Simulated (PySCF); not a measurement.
Compound: C₂H₁₀OSi₂.
Numbering: `[CH3:1][CH2:2][O:3][SiH2:4][SiH3:5]` (hydrogens: H6, H7, H8 on C1; H9, H10 on C2; H11, H12 on Si4; H13, H14, H15 on Si5)

Theory: PBE0-D3(BJ)/def2-SVP geometry optimisation, gas phase (PySCF).

(1) List the bond lengths, angles and torsions at this level.

Results:

(1) 
```
                     bond  length (Å)
                    C1–C2       1.510
                    C2–O3       1.410
                   O3–Si4       1.669
                  Si4–Si5       2.339
      C1–H6, C1–H7, C1–H8       1.100
            C2–H9, C2–H10       1.108
         Si4–H11, Si4–H12       1.501
Si5–H13, Si5–H14, Si5–H15       1.495
```

Bonds in one row agree within 0.01 Å and their mean is given. A selection of angles:
```
      angle  degrees
   C2–C1–H6    110.8
   C2–C1–H7    110.4
   H6–C1–H7    108.6
   H7–C1–H8    108.1
   C1–C2–O3    109.4
   C1–C2–H9    110.1
   O3–C2–H9    110.2
  H9–C2–H10    106.7
  C2–O3–Si4    123.4
 O3–Si4–Si5    106.0
 O3–Si4–H11    110.7
Si5–Si4–H11    111.4
H11–Si4–H12    107.0
Si4–Si5–H13    110.2
H13–Si5–H14    108.8
```

Dihedral angles: C1–C2–O3–Si4 179° (antiperiplanar); C2–O3–Si4–Si5 -179° (antiperiplanar).

The 5 heavy atoms lie in one plane (0.007 Å rms). Si5 (SiH3 silicon) is tetrahedral (angles from 108.8° to 110.4°). Si4 (oxygen-bound silicon) is distorted tetrahedral (angles from 106.0° to 111.4°). O3 (silyl ether oxygen) is bent (angle 123.4°).

No PBE0-D3(BJ)/def2-SVP frequencies stand behind this structure, so it isn't proved a minimum. The numbers are those of one conformer.

On an Arm Neoverse V2 with one thread, shared host with 96 logical CPUs at a one-minute load of 54, this took 37 s of wall time and 0.49 GiB of memory at its peak. These figures are those of the optimisation.
